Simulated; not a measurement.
`CC#[C][GeH2][OH]` → `C#C[CH](O)[GeH3]`  (isomerisation)

Program: an electronic-structure code. Geometries: PBE0-D4/def2-TZVP. ΔE: electronic, gas phase. CCSD(T)/CBS adds triple-zeta CCSD(T) − MP2 to the extrapolated MP2 energy (def2 sets, frozen cores). Functionals use def2-TZVPP. For Ge outer-core shells are correlated without core-valence functions, which leaves a few kJ/mol of doubt a bond. Scalar relativity is left out up to krypton. One conformer a species, not always the lowest.

CCSD(T)/CBS gives +1.73 eV.

Another level gave +1.71 eV. Which?
A. SCS-MP2/def2-TZVPP
B. CCSD/def2-TZVPP
C. HF/def2-TZVPP
D. ωB97X-V/def2-TZVPP

D. ωB97X-V 1.71, CCSD/def2-TZVPP 1.79, SCS-MP2/def2-TZVPP 1.86, HF/def2-TZVPP 1.94 eV.

Largest T1 diagnostic among the species: 0.012.

The D4 term adds −0.05 eV with B3LYP and −0.03 eV with PBE0; it sums over pairs of atoms, weighted by their polarisabilities, and B3LYP, whose exchange is more repulsive, gets the larger term. In def2-TZVPP, CCSD(T) changes the Hartree–Fock value by −0.17 eV (the triples alone add −0.02 eV) and MP2 changes it by −0.08 eV.

B3LYP here is the variant with VWN-RPA as its local correlation; programs differ in this.

CCSD(T)/CBS has its own doubt, a few kJ/mol and more with outer-core shells, so smaller differences from it don't rank the levels.

Wall times of runs on species here (11 atoms): PBE0-D4/def2-TZVPP single point (2 runs), 2.7 to 3.4 s each; wB97X-V/def2-TZVPP single point (2 runs), 7 to 9 s each; PBE0-D4/def2-TZVP relaxation (2 runs), 30 to 44 s each; CCSD(T)/def2-TZVPP single point (2 runs), 3.5 to 4.1 min each. They ran on 4 threads of Arm Neoverse V1 or Arm Neoverse V2. The hosts were shared, so the times are rough. The program was a development build.
